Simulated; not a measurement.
Question: At+, 84 electrons, occupied as [Hg] 6p4 (the NIST ground configuration). All-electron calculation, scalar-relativistic Kohn-Sham, PBEsol, spin-polarised, spherical densities, finite nucleus; open shells are filled with parallel spins first (spin-orbit coupling, left out, can overturn this in heavy ions); Fermi nuclear charge, rms radius 5.5391 fm; hard spherical wall at 3 bohr. Program: a radial shooting solver on a logarithmic mesh with Libxc functionals. Some entries of the table are withheld. Estimate them.

orbital  occ.  eigenvalue (hartree)  <r^2> (bohr^2)
1s up       1             -3521.184       0.0003254
1s down     1             -3521.180       0.0003254
2s up       1             -638.1956        0.004913
2s down     1             -638.1941        0.004913
2p up       3             -543.0596        0.004238
2p down     3             -543.0572        0.004238
3s up       1             -155.4983         0.03153
3s down     1             -155.4963         0.03153
3p up       3             -128.4937         0.03295
3p down     3             -128.4915         0.03295
3d up       5             -102.1304         0.02732
3d down     5             -102.1283         0.02732
4s up       1             -36.40043          0.1491
4s down     1             -36.39715          0.1490
4p up       3             -27.55320          0.1715
4p down     3             -27.54969          0.1715
4d up       5             -17.68264          0.1906
4d down     5             -17.67870          0.1906
4f up       7              -6.88156          0.2078
4f down     7              -6.87720          0.2077
5s up       1              -6.61779          0.6998
5s down     1              -6.60873          0.6997
5p up       3              -4.07618          0.9129
5p down     3              -4.06721          0.9108
5d up       5              -1.27640           1.465
5d down     5              -1.25913           1.445
6s up       1              -0.51656           3.117
6s down     1              -0.45769           3.093
6p up       3                   (1)           3.556
6p down     1                   (2)           3.542
5f up       0               0.94466           2.997
5f down     0               0.99558           2.950
6d up       0               1.24545           3.829
6d down     0               1.31035           3.840
7s up       0               2.42219           3.846
7s down     0               2.46775           3.862

Answer: 
(1) 6p up eigenvalue (hartree): 0.17748
(2) 6p down eigenvalue (hartree): 0.24438

Run time: the calculation behind this took 0.3 s of wall time on one thread (processor not recorded).
